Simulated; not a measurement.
Q: Coulomb parameter of the 5d shell of neutral rhenium in the model configuration [Xe] 4f14 5d4 6s2 6p1, as a second difference U = [E(n + 0.25) + E(n - 0.25) - 2 E(n)] / (0.25)^2 with all orbitals relaxed. "Bare": the charge of the atom changes with n. "Screened": the 6p shell takes up the change at fixed total charge, which measures U(5d,5d) + U(6p,6p) - 2 U(5d,6p). Calculated with a radial shooting solver on a logarithmic mesh with Libxc functionals: scalar-relativistic Kohn-Sham, SCAN, spin-unpolarised, spherical densities, finite nucleus; meta-GGA in the generalised Kohn-Sham scheme; Fermi nuclear charge, rms radius 5.3698 fm. Estimate both.

A: U(bare) = 8.876 eV, U(screened by 6p) = 2.092 eV, against the Slater integral F0(5d,5d) = 13.570 eV with frozen orbitals. The step up makes a negative ion, whose loosely bound charge lowers the bare value.

Run times: 5 timed runs behind this took 0.14 to 0.15 s of wall time each (median 0.14 s), on one thread (processor not recorded).
